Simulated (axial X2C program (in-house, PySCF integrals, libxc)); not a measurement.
**Ω levels of NCmN⁺ from open-shell CI on f(δφ)3 f(π)0**

Computed with an axial X2C code built on PySCF integrals: two-component X2C with atomic mean-field Coulomb and Gaunt terms, basis N dyall-v2z, Cm dyall-v2z (cores contracted in-house). Orbitals come from Hartree–Fock averaged over the configuration Cm f(δφ)3 f(π)0; CI then distributes these electrons over the f(δφ), f(π) shells of Cm.

N–Cm–N held linear, both bonds 1.600 Å (near the minimum of the configuration average).

Active spinors (ω > 0):

```csv
shell,ω,ε (eV),character
f(δφ),5/2,-10.54,100% Cm f
f(δφ),3/2,-10.36,98% Cm f
f(δφ),5/2,-9.32,100% Cm f
f(δφ),7/2,-9.19,100% Cm f
f(π),1/2,3.52,"77% Cm f, 12% N p, 10% Cm p"
f(π),3/2,3.54,"77% Cm f, 12% N p, 10% Cm p"
```

Lowest levels of this model:

| Ω | energy (cm⁻¹) | g∥ | configuration |
| --- | --- | --- | --- |
| 3/2 | 0 | 1.15 | 100% f(δφ)3 |
| 5/2 | 3198 | 4.29 | 100% f(δφ)3 |
| 1/2 | 7143 | 1.88 | 100% f(δφ)3 |
| 3/2 | 7738 | 1.11 | 100% f(δφ)3 |
| 5/2 | 7861 | 5.61 | 100% f(δφ)3 |
| 7/2 | 7974 | 8.20 | 100% f(δφ)3 |
| 7/2 | 11459 | 9.35 | 100% f(δφ)3 |
| 9/2 | 12124 | 11.72 | 100% f(δφ)3 |
| 15/2 | 13293 | 14.47 | 100% f(δφ)3 |
| 13/2 | 13487 | 12.05 | 100% f(δφ)3 |
| 5/2 | 18437 | 5.43 | 100% f(δφ)3 |
| 3/2 | 19490 | 2.76 | 100% f(δφ)3 |
| 7/2 | 20616 | 8.10 | 100% f(δφ)3 |
| 5/2 | 20749 | 4.55 | 100% f(δφ)3 |
| 17/2 | 21238 | 18.00 | 100% f(δφ)3 |
| 3/2 | 21852 | 2.80 | 100% f(δφ)3 |
| 15/2 | 24711 | 15.64 | 100% f(δφ)3 |
| 9/2 | 25637 | 10.19 | 100% f(δφ)3 |
| 7/2 | 26746 | 7.27 | 100% f(δφ)3 |
| 5/2 | 26858 | 4.65 | 100% f(δφ)3 |

g∥ is the magnitude of 2⟨Lz + ge Sz⟩ for the +Ω component.

From Ω and g∥ of the lowest level, whose 2⟨Lz + ge Sz⟩ is positive, find ⟨Sz⟩ and ⟨Lz⟩ (ge = 2.0023).

Ω = ⟨Lz⟩ + ⟨Sz⟩ = 3/2 and ⟨Lz⟩ + ge⟨Sz⟩ = 0.575, so ⟨Sz⟩ = -0.92 and ⟨Lz⟩ = 2.42.

Occupations of the active spinors in the lowest level by ω, shell by shell in order of energy: -7/2: 0.04; -5/2: 0.89 0.07; -3/2: 0.00 0.00; -1/2: 0.00; 1/2: 0.00; 3/2: 0.99 0.00; 5/2: 0.85 0.13; 7/2: 0.03. The leading determinant has weight 0.79 among 23.

This point took 2.1 s on 1 thread of Arm Neoverse V2 (shared host).

There is no dynamic correlation: spin–orbit spacings and, for f shells, spacings inside one term are the most reliable numbers, splittings between terms come out too wide, and energies between configurations are not reliable, so the lowest level need not be the ground state of the molecule. At most 6 roots were kept for each Ω > 0 (twice that for Ω = 0) within 3.5 eV of the lowest, so higher up levels can be missing between those listed; levels with Ω > 0 are doubly degenerate and listed once, Ω = 0 levels singly. States that fill the shells left empty in the average are placed too high. Along the bond the averaged SCF switches between close solutions, so this one may not be the lowest. The molecule was held linear; bending was not examined.
